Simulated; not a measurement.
Species: Pt VIII. Configuration: [Kr] 4d10 4f14 5s2 5p5 5d4 (not the ground configuration).

Method: scalar-relativistic Kohn-Sham, LDA (Slater exchange, Perdew-Wang correlation), spin-polarised, spherical densities, finite nucleus; open shells are filled with parallel spins first (spin-orbit coupling, left out, can overturn this in heavy ions); Fermi nuclear charge, rms radius 5.427 fm; computed with a radial shooting solver on a logarithmic mesh with Libxc functionals.

Energy parts (eV):
| part | energy |
|---|---|
| total | -500285.62 |
| kinetic | 557566.93 |
| electron-nucleus | -1235472.07 |
| Hartree | 186875.36 |
| exchange-correlation | -9255.84 |

Orbitals (lengths in bohr, moments of r in powers of bohr; r(90%) holds 90 % of the orbital's charge):
orbital  occ.  eigenvalue (eV)  r(90%)  <1/r>       <r^4>
1s up       1        -78444.42  0.0313  93.83   4.530e-07
1s down     1        -78444.26  0.0313  93.83   4.530e-07
2s up       1        -13874.47   0.112  22.00  0.00006673
2s down     1        -13873.98   0.112  22.00  0.00006673
2p up       3        -12048.27   0.106  19.66  0.00005369
2p down     3        -12047.80   0.106  19.66  0.00005369
3s up       1        -3342.456   0.275  8.153    0.002422
3s down     1        -3342.150   0.275  8.153    0.002422
3p up       3        -2810.368   0.281  7.462    0.002645
3p down     3        -2810.040   0.281  7.462    0.002645
3d up       5        -2231.244   0.264  7.031    0.002033
3d down     5        -2230.826   0.264  7.031    0.002033
4s up       1        -803.3229   0.596  3.493     0.05480
4s down     1        -802.7241   0.596  3.493     0.05473
4p up       3        -628.6269   0.642  3.158     0.07317
4p down     3        -628.0045   0.641  3.159     0.07294
4d up       5        -416.1000   0.699  2.828      0.1021
4d down     5        -415.3553   0.698  2.830      0.1013
5s up       1        -208.8867    1.32  1.452       1.335
5s down     1        -205.1048    1.32  1.462       1.313
4f up       7        -179.5711   0.826  2.399      0.2059
4f down     7        -178.5258   0.818  2.408      0.1982
5p up       3        -160.8131    1.50  1.262       2.203
5p down     2        -156.5307    1.50  1.270       2.188
5d up       4        -103.1888    1.88  1.003       5.262
5d down     0         -98.6975    1.89  1.000       5.468

The highest occupied level is 5d up at -103.19 eV. The density falls to 0.001 e/bohr^3 at r = 2.71 bohr. Spin moment in Bohr magnetons: 5. Summed over all electrons, <r^2> = 24.99 bohr^2, which gives a Langevin (diamagnetic) susceptibility term of -19.8 x 10^-6 cm^3/mol. The spin density at the nucleus is -30.37 e/bohr^3 (1s -2.51, 2s -2.28, 3s 0.19, 4s 1.45, 5s -27.21).

The calculation behind this needed 0.34 s of wall time on one thread (processor not recorded).
